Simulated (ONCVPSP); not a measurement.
## Cutoff test, actinium, ONCV

```
Element                 : actinium
Generator               : ONCVPSP 4.0.1
Type                    : optimised norm-conserving Vanderbilt (ONCV)
Functional              : LDA (Perdew-Wang 92)
Relativity              : scalar-relativistic
Frozen core             : [Xe] 4f14 5d10
Valence charge          : 11
Reference configuration : 6s2 6p6 6d1 7s2
Partial waves           : 6s+7s: rc 3.05 bohr, ncon 4, nbas 7, qcut 3.7 1/bohr, 3 projectors, debl 0.6 Ha; 6p: rc 3.20 bohr, ncon 3, nbas 8, qcut 4.3 1/bohr, 2 projectors, debl 3.4 Ha; 6d: rc 3.10 bohr, ncon 4, nbas 8, qcut 3 1/bohr, 2 projectors, debl 2.3 Ha; f scattering state at 0.06 Ha: rc 2.40 bohr, ncon 5, nbas 8, qcut 4.5 1/bohr, local
Local potential         : the f channel
Core correction         : Teter function, fcfact 5, rcfact 1.35
```

In the f channel the program set the typed energies aside and used -0.004 Ha.

Task: For each optimised wave give the share of its norm inside rc, the residual kinetic energy above qcut (Ha) and the cutoffs (Ha) for errors of 10, 1, 0.1 and 0.01 mHa per electron.

Result:

```json
{"wave": "6s", "norm inside rc": "0.990", "residual KE": "5.0e-06", "10 mHa": "1.9", "1 mHa": "2.8", "0.1 mHa": "5.1", "0.01 mHa": "6.8"}
{"wave": "7s", "norm inside rc": "0.179", "residual KE": "4.6e-05", "10 mHa": "1.7", "1 mHa": "4.3", "0.1 mHa": "6.3", "0.01 mHa": "14.6"}
{"wave": "s projector 3", "norm inside rc": "0.229", "residual KE": "2.0e-04", "10 mHa": "2.5", "1 mHa": "5.6", "0.1 mHa": "7.6", "0.01 mHa": "15.4"}
{"wave": "6p", "norm inside rc": "0.951", "residual KE": "4.3e-08", "10 mHa": "3.1", "1 mHa": "4.1", "0.1 mHa": "4.9", "0.01 mHa": "5.6"}
{"wave": "p projector 2", "norm inside rc": "0.140", "residual KE": "5.1e-06", "10 mHa": "4.5", "1 mHa": "6.1", "0.1 mHa": "7.0", "0.01 mHa": "7.8"}
{"wave": "6d", "norm inside rc": "0.459", "residual KE": "1.3e-04", "10 mHa": "2.6", "1 mHa": "3.6", "0.1 mHa": "4.8", "0.01 mHa": "10.8"}
{"wave": "d projector 2", "norm inside rc": "0.196", "residual KE": "6.6e-03", "10 mHa": "4.3", "1 mHa": "5.3", "0.1 mHa": "8.9", "0.01 mHa": "20.8"}
{"wave": "f projector 1", "norm inside rc": "0.701", "residual KE": "1.2e-01", "10 mHa": "35.4", "1 mHa": "43.5", "0.1 mHa": "49.6", "0.01 mHa": "not reached"}
```

The occupied waves need 4.3 Ha and 6.3 Ha for 1 and 0.1 mHa. The cutoffs count occupied waves only; projector 1 of the f channel, the hardest unoccupied one, needs 43 Ha at the loose tolerance. Note: ghosts flagged at negative energy: s at -58.6 eV; GHOST(+) flagged for d at 49.9 eV, p at 105.9 eV. A true bound ghost makes a file unfit for plane-wave use. 1 of 4 tests not solved or not reliable.

Time and hardware: the ONCVPSP run behind this took 7 s on one thread (processor not recorded).
